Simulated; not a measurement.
Basis-set extrapolation for CH3BClFO (`BOC(F)Cl`) (PBE0-D4/def2-TZVP geometry, frozen core). Multiplicity 1, RHF reference.

```json
{"": "HF", "def2-TZVPP": "-698.240544", "def2-QZVPP": "-698.264299"}
{"": "MP2 correlation", "def2-TZVPP": "-0.935148", "def2-QZVPP": "-1.015201"}
{"": "CCSD(T) correlation", "def2-TZVPP": "-1.005540", "def2-QZVPP": "not run"}
```

Energies in hartree. Use E(X) = E(∞) + A·exp(−7.88·√X) for Hartree–Fock and E(X) = E(∞) + B·X^(−2.97) for correlation, with X = 3 and 4, and add CCSD(T) minus MP2 of the smaller set to the MP2 limit.

Question: What is the CCSD(T) energy at the basis-set limit?

Answer: HF limit: -698.264299 + (-0.023755) × 0.13774 = -698.26757. MP2 limit: -1.015201 + (-0.080053) × 0.74074 = -1.07450. Higher-order term: -1.005540 − (-0.935148) = -0.07039. Total: -699.41246 hartree, 104.4 kcal/mol below CCSD(T)/def2-TZVPP.

Wall times of runs on this molecule (8 atoms): PBE0-D4/def2-TZVPP single point, 4 s; PBE0-D4/def2-TZVP vibrational analysis, 2.7 min. They ran on 2 threads of Arm Neoverse V1. The hosts were shared, so the times are rough. The program was a development build.
